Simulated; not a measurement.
`CCOBO` + `CC(=N)S` → `CC(=N)SBO` + `CCO`  (ligand exchange at a B–O bond)

Calculated with an electronic-structure code (gas phase, PBE0-D4/def2-TZVP geometries, no zero-point term in ΔE). CCSD(T)/CBS adds triple-zeta CCSD(T) − MP2 to the extrapolated MP2 energy (def2 sets, frozen cores). Each species was taken in one conformer, which may not be the lowest.

`CCOBO`:

Cartesian coordinates in Å:
```
C 1.572 0.627 -0.356
C 0.314 0.711 0.474
O -0.353 -0.540 0.495
B -1.548 -0.720 -0.119
O -2.140 -1.941 -0.091
H 2.110 1.578 -0.324
H 2.232 -0.155 0.024
H 1.336 0.401 -1.398
H -0.357 1.484 0.084
H 0.554 0.968 1.510
H -2.107 0.173 -0.690
H -1.613 -2.586 0.390
```

`CC(=N)S`:

```xyz
9

C     0.642    0.705   -0.414
C    -0.026   -0.484    0.197
N     0.627   -1.528    0.474
S    -1.774   -0.345    0.510
H     0.530    1.582    0.229
H     0.194    0.942   -1.382
H     1.700    0.485   -0.548
H     0.049   -2.260    0.885
H    -1.942    0.904    0.050
```

`CC(=N)SBO`:

Z-matrix (Å, degrees):
```
C
C 1 1.490
H 1 1.089 2 108.1
H 1 1.092 2 111.0 3 -120.4
H 1 1.092 2 111.0 3 120.3
N 2 1.261 1 120.9 3 -0.2
S 2 1.797 1 119.6 3 179.7
H 6 1.019 2 112.7 1 -180.0
B 7 1.812 2 108.5 1 0.7
O 9 1.351 7 119.7 2 -180.0
H 9 1.190 7 122.5 2 0.1
H 10 0.962 9 115.3 7 0.0
```

`CCO`:

```xyz
9

C    -0.201   -0.647    0.612
C     0.303    0.121   -0.590
O    -0.376    1.344   -0.785
H     0.312   -1.608    0.703
H    -1.274   -0.833    0.527
H    -0.024   -0.090    1.538
H     0.136   -0.454   -1.504
H     1.387    0.286   -0.507
H    -0.264    1.880    0.005
```

```tsv
species	CCSD(T)/def2-TZVPP energy (Eh)
`CCOBO`	-255.42707
`CC(=N)S`	-531.46677
`CC(=N)SBO`	-632.06437
`CCO`	-154.80018
```

Question: Work out ΔE.

Answer: ΔE = (-632.06437) + (-154.80018) − (-255.42707) − (-531.46677) = 0.02929 Eh = +0.80 eV. CCSD(T)/CBS gives +0.77 eV.

Largest T1 diagnostic among the species: 0.014.

The D4 term adds −0.03 eV with B3LYP and −0.02 eV with PBE0; it sums over pairs of atoms, weighted by their polarisabilities, and B3LYP, whose exchange is more repulsive, gets the larger term. From PBE to PBE0 (25 % exact exchange), in def2-TZVPP and without D4, ΔE moves by +0.03 eV. In def2-TZVPP, CCSD(T) changes the Hartree–Fock value by −0.17 eV (the triples alone add −0.04 eV) and MP2 changes it by −0.20 eV.

B3LYP here is the variant with VWN-RPA as its local correlation; programs differ in this.

Wall times of runs on species here (9 to 12 atoms): PBE0-D4/def2-TZVPP single point (4 runs), 1.2 to 3.8 s each on 2 to 4 threads; PBE0-D4/def2-TZVP relaxation (4 runs), 8 to 38 s each on 2 to 4 threads; PBE0-D4/def2-TZVP vibrational analysis (2 runs), 47 to 63 s each on 2 threads; CCSD(T)/def2-TZVPP single point (4 runs), 23 s to 5.2 min each on 2 to 4 threads. They ran on AMD EPYC 9R45 or Arm Neoverse V1 (where recorded). Some hosts were shared, and the program was a development build.
